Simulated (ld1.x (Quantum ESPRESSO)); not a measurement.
# Building the RRKJ potential for Am (Z = 95) (LDA (PZ), scalar-relativistic).

The input file (ld1.x (Quantum ESPRESSO) 7.5):

```
&input
   title='Am', zed=95., rel=1, dft='PZ', iswitch=3,
   config='[Rn] 5f6 6d1 7s2 7p0',
   nld=4, rlderiv=3.55, eminld=-6.0, emaxld=5.0, deld=0.02
 /
 &inputp
   pseudotype=2, tm=.false., lloc=1,
   nlcc=.false.,
   file_pseudopw='Am.UPF', file_wfcaegen='ae.wfc', file_wfcncgen='nc.wfc', file_beta='beta', file_chi='chi'
 /
4
6S  1  0   2.00   0.00  1.30  1.30  0.0
6D  3  2   1.00   0.00  3.25  3.25  0.0
5F  4  3   6.00   0.00  1.50  1.50  0.0
6P  2  1   6.00   0.00  2.75  2.75  0.0
 &test
   configts(1)='5f6 6s2 6p6 6d1 7s2 7p0'
 /
```

Command:

```bash
ld1.x < Am.in > Am.out
```

Output (shortened: banner, matrices, multipoles, cross overlaps and the repeated all-electron block are left out):

```
[... start of the log left out ...]
     s(2S/2S) =  1.000000  <r> =   0.0545  <r2> =    0.0035  r(max) =   0.0460
     s(2P/2P) =  1.000000  <r> =   0.0513  <r2> =    0.0032  r(max) =   0.0396
     s(3S/3S) =  1.000000  <r> =   0.1409  <r2> =    0.0227  r(max) =   0.1298
     s(3P/3P) =  1.000000  <r> =   0.1459  <r2> =    0.0247  r(max) =   0.1331
     s(4S/4S) =  1.000000  <r> =   0.3040  <r2> =    0.1042  r(max) =   0.2890
     s(4P/4P) =  1.000000  <r> =   0.3291  <r2> =    0.1229  r(max) =   0.3115
     s(3D/3D) =  1.000000  <r> =   0.1329  <r2> =    0.0206  r(max) =   0.1090
     s(5S/5S) =  1.000000  <r> =   0.6251  <r2> =    0.4367  r(max) =   0.5967
     s(5P/5P) =  1.000000  <r> =   0.7058  <r2> =    0.5591  r(max) =   0.6677
     s(4D/4D) =  1.000000  <r> =   0.3407  <r2> =    0.1335  r(max) =   0.3154
     s(6S/6S) =  1.000000  <r> =   1.3711  <r2> =    2.1006  r(max) =   1.2632
     s(5D/5D) =  1.000000  <r> =   0.8223  <r2> =    0.7677  r(max) =   0.7472
     s(4F/4F) =  1.000000  <r> =   0.3339  <r2> =    0.1300  r(max) =   0.2715
     s(6P/6P) =  1.000000  <r> =   1.7134  <r2> =    3.3106  r(max) =   1.5047
     s(5F/5F) =  1.000000  <r> =   1.2828  <r2> =    2.0469  r(max) =   0.9475
     s(6D/6D) =  1.000000  <r> =   3.1818  <r2> =   12.2938  r(max) =   2.3016
     s(7S/7S) =  1.000000  <r> =   3.8457  <r2> =   16.7528  r(max) =   3.2662
     s(7P/7P) =  1.000000  <r> =   5.8555  <r2> =   39.4467  r(max) =   4.8120

     ------------------------ End of All-electron run ------------------------

     --------------------- Generating NC pseudopotential ---------------------

      Generating local pot.: lloc=1, matching radius rcloc =   2.7500
     Message from routine compute phi:
     negative determinant

      ld=  -0.238991 f2ae  3.967237 faenor  0.461229
           0        1294        1293   99.099372407981988

 %%%%%%%%%%%%%%%%%%%%%%%%%%%%%%%%%%%%%%%%%%%%%%%%%%%%%%%%%%%%%%%%%%%%%%%%%%%%%%
     Error in routine compute_chi (1):
     n is too large
 %%%%%%%%%%%%%%%%%%%%%%%%%%%%%%%%%%%%%%%%%%%%%%%%%%%%%%%%%%%%%%%%%%%%%%%%%%%%%%

     stopping ...
```

The run stopped because near the origin the numerical χ = (ε − T − V_loc)φ did not join its small-r series within 0.05 bohr.

The run took about 0.81 s on one core of a shared server CPU.
